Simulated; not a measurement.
Species: Ra6+. Configuration: [Kr] 4d10 4f14 5s2 5p5 5d10 6s2 6p3 (not the ground configuration). Method: scalar-relativistic Kohn-Sham, PBE, spin-polarised, spherical densities, finite nucleus; open shells are filled with parallel spins first (spin-orbit coupling, left out, can overturn this in heavy ions); Fermi nuclear charge, rms radius 5.7211 fm; computed with a radial shooting solver on a logarithmic mesh with Libxc functionals.

X-ray form factor f0, the Fourier transform of the density (f0(0) = 82):

sin(theta)/lambda (1/angstrom),f0 (electrons)
0.05,81.319
0.1,79.386
0.15,76.492
0.2,73.010
0.25,69.293
0.3,65.600
0.4,58.795
0.5,52.930
0.6,47.870
0.8,39.663
1,33.389
1.25,27.250
1.5,22.479
2,16.527

Cost: the run behind this took 0.37 s on one thread (processor not recorded).
